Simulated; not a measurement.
The numbers below are computed, except where a source is named.
Species: Pa I. Configuration: [Rn] 5f2 6d1 7s2.

Code: a radial shooting solver on a logarithmic mesh with Libxc functionals. Model: scalar-relativistic Kohn-Sham, r2SCAN, spin-unpolarised, spherical densities, finite nucleus; meta-GGA in the generalised Kohn-Sham scheme; Fermi nuclear charge, rms radius 5.6995 fm; hard spherical wall at 3.5 bohr.

Energy parts (hartree):
| part | energy |
|---|---|
| total | -27191.1251 |
| kinetic | 31813.4092 |
| electron-nucleus | -68746.5688 |
| Hartree | 10206.0244 |
| exchange-correlation | -463.9898 |

Orbitals (lengths in bohr, moments of r in powers of bohr; r(max) is where P^2 peaks; r(90%) holds 90 % of the orbital's charge):
| orbital | occ. | eigenvalue (hartree) | r(max) | <r^2> | r(90%) |
|---|---|---|---|---|---|
| 1s | 2 | -4152.569 | 0.008288 | 0.0002702 | 0.0257 |
| 2s | 2 | -773.9401 | 0.04911 | 0.004040 | 0.0910 |
| 2p | 6 | -645.5169 | 0.04184 | 0.003592 | 0.0885 |
| 3s | 2 | -194.6507 | 0.1388 | 0.02584 | 0.221 |
| 3p | 6 | -158.7632 | 0.1413 | 0.02761 | 0.231 |
| 3d | 10 | -126.9391 | 0.1156 | 0.02300 | 0.217 |
| 4s | 2 | -49.01019 | 0.3096 | 0.1197 | 0.466 |
| 4p | 6 | -37.23905 | 0.3301 | 0.1393 | 0.506 |
| 4d | 10 | -25.12063 | 0.3336 | 0.1526 | 0.539 |
| 4f | 14 | -12.22993 | 0.2915 | 0.1542 | 0.563 |
| 5s | 2 | -10.29623 | 0.6477 | 0.5239 | 0.967 |
| 5p | 6 | -6.70112 | 0.7185 | 0.6663 | 1.10 |
| 5d | 10 | -2.82971 | 0.8164 | 0.9498 | 1.33 |
| 6s | 2 | -1.15494 | 1.406 | 2.631 | 2.19 |
| 6p | 6 | -0.31052 | 1.686 | 3.571 | 2.52 |
| 5f | 2 | 0.52694 | 1.140 | 2.511 | 2.31 |
| 6d | 1 | 0.63161 | 2.145 | 4.719 | 2.79 |
| 7s | 2 | 1.03550 | 2.555 | 5.362 | 2.96 |
| 7p | 0 | 1.72688 | 2.686 | 5.237 | 3.00 |
| 6f | 0 | 1.87914 | 2.562 | 4.880 | 2.94 |
| 7d | 0 | 2.83227 | 2.813 | 4.954 | 3.04 |

The highest occupied level is 7s at 28.177 eV. The electron density at the nucleus is 6.297e+06 e/bohr^3 (large components only). The density falls to 0.001 e/bohr^3 at r = 3.36 bohr. Summed over all electrons, <r^2> = 66.94 bohr^2, which gives a Langevin (diamagnetic) susceptibility term of -53 x 10^-6 cm^3/mol. The pressure on the wall is 739 GPa.

The calculation behind this took 0.14 s of wall time on one thread (processor not recorded).
